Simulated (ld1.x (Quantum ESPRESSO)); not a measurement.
## Configuration tests for arsenic (As) (ultrasoft)

ld1.x (Quantum ESPRESSO) 7.5 input, shortened:

```
&input
   title='As', zed=33., rel=0, dft='PBESOL', iswitch=3,
   config='[Ar] 3d10 4s2 4p2 4d-2'
 /
 &inputp
   pseudotype=3, tm=.true., lloc=2,
   nlcc=.true., new_core_ps=.true., rcore=1.00,
   which_augfun='PSQ', rmatch_augfun=1.45
 /
5
4S  1  0   2.00   0.00  1.35  1.75  0.0
4S  1  0   0.00   3.35  1.35  1.75  0.0
4P  2  1   2.00   0.00  1.85  2.15  0.0
4P  2  1   0.00   0.95  1.85  2.15  0.0
4D  3  2  -2.00   0.25  1.95  1.95  0.0
 &test
   configts(1)='4s2 4p2'
 /
```

Energies are relative to the spin-unpolarised reference configuration 4s2 4p2; without spin polarisation the order of configurations can differ from experiment.

Its overlap operator is not positive definite in a basis up to 400 Ry (lowest eigenvalue p -0.10), so the file is unfit for use: the generalised eigenproblem breaks down once the basis is large enough, and its test numbers describe a broken file.

```csv
valence configuration,charge,ΔE all-electron (eV),error AE − PS (meV)
4s2 4p3,0,-9.188,-3.0
4s2 4p1,+2,17.948,-11
4s2 4p0,+3,45.643,-75
4s0 4p5,0,8.872,-18
4s1 4p3,+1,9.585,-8.1
4s2 4p2.5,+0.5,-5.614,-1.1
4s1 4p0,+4,95.502,-353
```

The ghost test of this file was not conclusive.

Timing: the run behind this took 1.2 s of wall time on one thread (processor not recorded).
